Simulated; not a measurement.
All-electron atom: Xe+ in [Kr] 4d10 5s2 5p5. All-electron calculation, Dirac Kohn-Sham, PBE, spin-unpolarised, spherical densities, finite nucleus; open shells fill j = l - 1/2 first; Fermi nuclear charge, rms radius 4.7859 fm. Program: a radial shooting solver on a logarithmic mesh with Libxc functionals.

Unscreened Slater integrals over Kohn-Sham orbitals (eV). Large and small components are both included. Empty in this configuration: 5d3/2.

F0(5p3/2,5p3/2): 11.052
F2(5p3/2,5p3/2): 5.9278
F0(5p3/2,5p1/2): 11.285
G2(5p3/2,5p1/2): 6.0247
F0(5p3/2,5s1/2): 12.033
G1(5p3/2,5s1/2): 7.8408
F0(5p3/2,4d5/2): 13.925
F2(5p3/2,4d5/2): 3.7373
G1(5p3/2,4d5/2): 1.1037
G3(5p3/2,4d5/2): 1.0378
F0(5p3/2,5d3/2): 7.7087
F2(5p3/2,5d3/2): 3.3084
G1(5p3/2,5d3/2): 3.5826
G3(5p3/2,5d3/2): 2.1781
F0(5p1/2,5p1/2): 11.538
F0(5p1/2,5s1/2): 12.355
G1(5p1/2,5s1/2): 8.3143
F0(5p1/2,4d5/2): 14.471
G3(5p1/2,4d5/2): 1.1860
F0(5p1/2,5d3/2): 7.7760
G1(5p1/2,5d3/2): 3.3529
F0(5s1/2,5s1/2): 13.412
F0(5s1/2,4d5/2): 16.436
G2(5s1/2,4d5/2): 1.9566
F0(5s1/2,5d3/2): 7.9789
G2(5s1/2,5d3/2): 1.9164
F0(4d5/2,4d5/2): 27.881
F2(4d5/2,4d5/2): 14.135
F4(4d5/2,4d5/2): 9.3979
F0(4d5/2,5d3/2): 8.4309
F2(4d5/2,5d3/2): 1.2062
G2(4d5/2,5d3/2): 0.27750
G4(4d5/2,5d3/2): 0.22468
F0(5d3/2,5d3/2): 6.3087
F2(5d3/2,5d3/2): 3.1960

The run behind this needed 0.13 s on one thread of Arm Neoverse V2. The host was shared, so the time is rough.
